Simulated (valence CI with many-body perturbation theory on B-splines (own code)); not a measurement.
**Ac7+: electric-dipole lines**

Level of theory: configuration interaction combined with many-body perturbation theory (CI+MBPT): four valence electrons over a frozen Dirac-Fock core [Xe] 4f14 5d10, a basis of 11 s, 11 p, 9 d, 7 f, 5 g, 2 h, 1 i functions for each j, with the one-electron correlation potential Σ1, the two-electron term Σ2, the three-electron term Σ3, Breit, model QED; selected CI, second order for the rest, scaled by the run's own slope (own B-spline code, finite nucleus).

No measured levels were compared; by estimate levels hold to about 250 cm⁻¹ or 0.2 % of their energy and the worst to 1 %, as in measured heavy ions of charge 2 to 7; those with d or f electrons hold less well. Core correlation moves these levels by up to 16000 cm⁻¹, and in measured spectra 5 to 20 % of such shifts remained as error; rates that hang on mixing are uncertain with them.

Lines 101 to 150 of 231 in falling wavelength, among levels below 50.347 eV, chosen from the strongest by gf and those to the six lowest levels. Wavelengths and rates use the calculated energies, so an error of 500 cm⁻¹ moves a line at 65.73 nm by 0.33 % and its rate by three times that or more. Electric multipoles are in the length gauge, E1 and E2 with the static RPA response of the core. Weak lines are less certain than strong ones. Lines between different terms over intervals too small for the method are left out, as are lines whose strength nearly cancels. Where a level lies close to another of its J and parity, the split of strength between their lines is uncertain. The highest levels of a list are the least certain.

Levels are named by their leading jj configuration (3d3/2^4 stands for four electrons in 3d with j = 3/2), which in mixed levels can hold well under half, so a name can repeat and another be missing. Letters in brackets count levels of one name in rising energy.

| λ vac (nm) | Upper | Lower | A (s⁻¹) | S (a.u.) with core polarisation | S without |
| --- | --- | --- | --- | --- | --- |
| 65.73 | (5f7/2 6s 6p1/2^2) J=3 | (5f5/2 6s^2 6p1/2) J=3 | 1.11e+08 | 1.08e-01 | 1.66e-01 |
| 65.06 | (6s^2 6p3/2 6d3/2) J=3 | (5f5/2 6s^2 6p1/2) J=3 | 7.17e+07 | 6.83e-02 | 9.63e-02 |
| 64.25 | (6s 6p1/2^2 6p3/2) J=1 | (6s^2 6p1/2 6p3/2) J=1 | 3.39e+08 | 1.33e-01 | 1.89e-01 |
| 63.84 | (6s 6p1/2 6p3/2^2) J=2 [b] | (6s^2 6p3/2^2) J=2 | 8.59e+08 | 5.52e-01 | 8.19e-01 |
| 62.30 | (6s 6p1/2 6p3/2^2) J=1 [b] | (6s^2 6p3/2^2) J=2 | 6.12e+08 | 2.19e-01 | 3.28e-01 |
| 61.07 | (6s^2 6p3/2 6d5/2) J=3 | (5f5/2 6s^2 6p1/2) J=2 | 3.54e+08 | 2.79e-01 | 3.80e-01 |
| 57.71 | (6s^2 6p3/2 6d5/2) J=3 | (5f5/2 6s^2 6p1/2) J=3 | 2.89e+06 | 1.92e-03 | 3.84e-03 |
| 57.28 | (6s^2 6p1/2 7s) J=1 | (6s^2 6p3/2^2) J=0 | 1.41e+08 | 3.92e-02 | 5.33e-02 |
| 56.83 | (6s 6p1/2^2 6d3/2) J=1 | (6s 6p1/2^2 6p3/2) J=1 | 9.18e+08 | 2.49e-01 | 3.33e-01 |
| 56.63 | (6s 6p3/2^3) J=2 | (5f5/2 6s^2 6p1/2) J=3 | 1.76e+05 | 7.87e-05 | 1.94e-04 |
| 54.58 | (5f5/2 6s 6p1/2^2) J=2 | (6s^2 6p3/2^2) J=2 | 4.77e+06 | 1.91e-03 | 2.45e-03 |
| 54.55 | (6s 6p1/2 6p3/2^2) J=2 [a] | (6s^2 6p1/2 6p3/2) J=2 | 8.72e+05 | 3.49e-04 | 1.18e-04 |
| 54.05 | (5f5/2 6s 6p1/2 6p3/2) J=3 [a] | (5f5/2 6s^2 6p1/2) J=3 | 2.49e+08 | 1.36e-01 | 1.96e-01 |
| 54.04 | (5f5/2 6s 6p1/2 6p3/2) J=4 [b] | (5f7/2 6s^2 6p1/2) J=4 | 2.08e+08 | 1.46e-01 | 2.07e-01 |
| 53.90 | (5f5/2 6s 6p1/2^2) J=3 | (6s^2 6p3/2^2) J=2 | 3.13e+07 | 1.69e-02 | 2.06e-02 |
| 53.79 | (6s^2 6p1/2 6d3/2) J=2 | (6s^2 6p1/2 6p3/2) J=2 | 4.22e+08 | 1.62e-01 | 1.77e-01 |
| 53.74 | (5f5/2 6s 6p1/2 6p3/2) J=4 [a] | (5f5/2 6s^2 6p1/2) J=3 | 6.24e+06 | 4.30e-03 | 6.42e-03 |
| 53.59 | (5f7/2 6s 6p1/2 6p3/2) J=3 | (5f7/2 6s^2 6p1/2) J=3 | 2.97e+08 | 1.58e-01 | 2.27e-01 |
| 53.31 | (5f5/2 6s 6p1/2 6p3/2) J=2 [a] | (5f5/2 6s^2 6p1/2) J=3 | 1.47e+08 | 5.50e-02 | 7.72e-02 |
| 52.66 | (6s 6p1/2 6p3/2^2) J=2 [a] | (6s^2 6p1/2 6p3/2) J=1 | 6.89e+06 | 2.48e-03 | 1.51e-02 |
| 52.18 | (6s^2 6p1/2 7s) J=1 | (6s^2 6p3/2^2) J=2 | 2.06e+06 | 4.34e-04 | 1.87e-03 |
| 51.96 | (6s^2 6p1/2 6d3/2) J=2 | (6s^2 6p1/2 6p3/2) J=1 | 3.87e+07 | 1.34e-02 | 1.69e-02 |
| 51.37 | (5f5/2 6s 6p1/2 6p3/2) J=3 [b] | (5f7/2 6s^2 6p1/2) J=3 | 3.35e+08 | 1.57e-01 | 2.27e-01 |
| 51.32 | (5f7/2 6s 6p1/2 6p3/2) J=4 | (5f7/2 6s^2 6p1/2) J=4 | 2.31e+08 | 1.38e-01 | 1.98e-01 |
| 51.30 | (6s 6p1/2 6p3/2^2) J=3 | (6s^2 6p1/2 6p3/2) J=2 | 4.29e+08 | 2.00e-01 | 1.92e-01 |
| 51.28 | (5f7/2 6s 6p1/2 6p3/2) J=3 | (5f5/2 6s^2 6p1/2) J=3 | 4.38e+08 | 2.04e-01 | 2.91e-01 |
| 51.07 | (5f5/2 6s 6p1/2 6p3/2) J=4 [b] | (5f5/2 6s^2 6p1/2) J=3 | 7.12e+06 | 4.21e-03 | 6.11e-03 |
| 50.86 | (6s^2 6p3/2 6d5/2) J=2 | (6s^2 6p3/2^2) J=2 | 5.23e+08 | 1.70e-01 | 1.54e-01 |
| 50.84 | (5f5/2 6s 6p1/2 6p3/2) J=2 [b] | (5f5/2 6s^2 6p1/2) J=2 | 8.81e+08 | 2.86e-01 | 4.11e-01 |
| 50.45 | (5f5/2 6s 6p1/2 6p3/2) J=3 [c] | (5f7/2 6s^2 6p1/2) J=4 | 4.81e+08 | 2.13e-01 | 3.08e-01 |
| 50.15 | (6s 6p1/2^2 6d3/2) J=2 | (6s 6p1/2^2 6p3/2) J=2 | 1.31e+09 | 4.06e-01 | 5.04e-01 |
| 49.85 | (5f5/2 6s 6p1/2 6p3/2) J=4 [c] | (5f7/2 6s^2 6p1/2) J=4 | 5.02e+08 | 2.76e-01 | 3.97e-01 |
| 49.81 | (6s^2 6p3/2 6d3/2) J=2 | (6s^2 6p3/2^2) J=2 | 2.27e+07 | 6.92e-03 | 2.71e-03 |
| 49.60 | (5f7/2 6s 6p1/2^2) J=3 | (6s^2 6p3/2^2) J=2 | 7.57e+08 | 3.19e-01 | 4.17e-01 |
| 49.26 | (6s^2 6p3/2 6d3/2) J=1 | (6s^2 6p3/2^2) J=2 | 2.46e+08 | 4.35e-02 | 3.70e-02 |
| 49.24 | (5f5/2 6s 6p1/2 6p3/2) J=3 [b] | (5f5/2 6s^2 6p1/2) J=3 | 9.42e+05 | 3.89e-04 | 6.14e-04 |
| 49.21 | (6s^2 6p3/2 6d3/2) J=3 | (6s^2 6p3/2^2) J=2 | 5.35e+08 | 2.20e-01 | 2.96e-01 |
| 49.19 | (5f7/2 6s 6p1/2 6p3/2) J=2 [a] | (5f5/2 6s^2 6p1/2) J=3 | 3.33e+08 | 9.78e-02 | 1.35e-01 |
| 49.02 | (5f7/2 6s 6p1/2 6p3/2) J=5 [b] | (5f7/2 6s^2 6p1/2) J=4 | 3.28e+08 | 2.10e-01 | 3.17e-01 |
| 48.81 | (6s^2 6p1/2 6d3/2) J=1 | (6s^2 6p1/2 6p3/2) J=2 | 3.57e+08 | 6.14e-02 | 9.11e-02 |
| 48.64 | (5f7/2 6s 6p1/2 6p3/2) J=4 | (5f5/2 6s^2 6p1/2) J=3 | 3.07e+07 | 1.57e-02 | 2.32e-02 |
| 48.63 | (6s^2 6p3/2 6d5/2) J=1 | (6s^2 6p3/2^2) J=0 | 5.12e+09 | 8.73e-01 | 1.09e+00 |
| 48.56 | (5f5/2 6s 6p1/2 6p3/2) J=4 [d] | (5f7/2 6s^2 6p1/2) J=4 | 7.04e+08 | 3.58e-01 | 5.20e-01 |
| 48.49 | (5f5/2 6s 6p1/2 6p3/2) J=2 [b] | (5f5/2 6s^2 6p1/2) J=3 | 1.82e+08 | 5.12e-02 | 7.11e-02 |
| 48.24 | (5f7/2 6s 6p1/2 6p3/2) J=2 [b] | (5f5/2 6s^2 6p1/2) J=2 | 1.07e+09 | 2.95e-01 | 4.26e-01 |
| 48.02 | (5f5/2 6s 6p1/2 6p3/2) J=4 [d] | (5f7/2 6s^2 6p1/2) J=3 | 3.05e+08 | 1.50e-01 | 2.20e-01 |
| 47.97 | (5f7/2 6s 6p1/2 6p3/2) J=2 [b] | (5f7/2 6s^2 6p1/2) J=3 | 6.07e+08 | 1.65e-01 | 2.35e-01 |
| 47.85 | (5f5/2 6s 6p1/2 6p3/2) J=3 [c] | (5f5/2 6s^2 6p1/2) J=3 | 4.82e+09 | 1.83e+00 | 2.62e+00 |
| 47.32 | (5f5/2 6s 6p1/2 6p3/2) J=4 [c] | (5f5/2 6s^2 6p1/2) J=3 | 1.18e+09 | 5.54e-01 | 8.13e-01 |
| 47.25 | (6s^2 6p1/2 6d5/2) J=2 | (6s^2 6p1/2 6p3/2) J=2 | 4.45e+07 | 1.16e-02 | 7.48e-03 |

Timing: the calculation behind this needed 7.7 min of wall time on one thread of Intel Xeon at 2.3 GHz. The host was shared, so the time is rough.
